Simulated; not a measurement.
Two isomers of C3H6GeO: A = `CO[C]1=[CH][GeH2]1`, B = `CC#C[O][GeH3]`.

Computed with an electronic-structure code on PBE0-D4/def2-TZVP structures; ΔE is electronic, products minus reactants. CCSD(T)/CBS is the MP2 limit (def2-TZVPP, def2-QZVPP) plus CCSD(T) − MP2 in def2-TZVPP, frozen cores. Functionals use def2-TZVPP. B3LYP here is the variant with VWN-RPA as its local correlation; programs differ in this. For Ge outer-core shells are correlated without core-valence functions, which leaves a few kJ/mol of doubt a bond. Scalar relativity is left out up to krypton. One conformer a species, not always the lowest.

Task: Which isomer does CCSD(T)/CBS put lower? Give the gap. (Estimate.)

Result: The calculation gave: B, by 85.0 kJ/mol.

Task: Give E(B) − E(A) in kJ/mol with HF/def2-TZVPP, CCSD/def2-TZVPP, MP2/def2-TZVPP, r2SCAN-D4, B3LYP-D4, PBE-D4, PBE0-D4. (An estimate is asked.)

Result: the program gave: HF/def2-TZVPP -130.9, CCSD/def2-TZVPP -96.8, MP2/def2-TZVPP -93.9, r2SCAN-D4 -79.4, B3LYP-D4 -96.4, PBE-D4 -71.0, PBE0-D4 -76.0. None reverses the order clearly.

Largest T1 diagnostic: 0.013.

The D4 term adds +3.7 kJ/mol with B3LYP and +1.9 kJ/mol with PBE0; it sums over pairs of atoms, weighted by their polarisabilities, and B3LYP, whose exchange is more repulsive, gets the larger term. From PBE to PBE0 (25 % exact exchange), in def2-TZVPP and without D4, E(B) − E(A) moves by −4.7 kJ/mol.

Wall times of runs on species here (11 atoms): PBE-D4/def2-TZVPP single point (2 runs), 2.6 to 2.8 s each; B3LYP-D4/def2-TZVPP single point (2 runs), 5.5 s each; PBE0-D4/def2-TZVP relaxation (2 runs), 26 to 27 s each; CCSD(T)/def2-TZVPP single point (2 runs), 4.4 to 4.5 min each. They ran on 4 threads of Arm Neoverse V1. The hosts were shared, and the program was a development build.
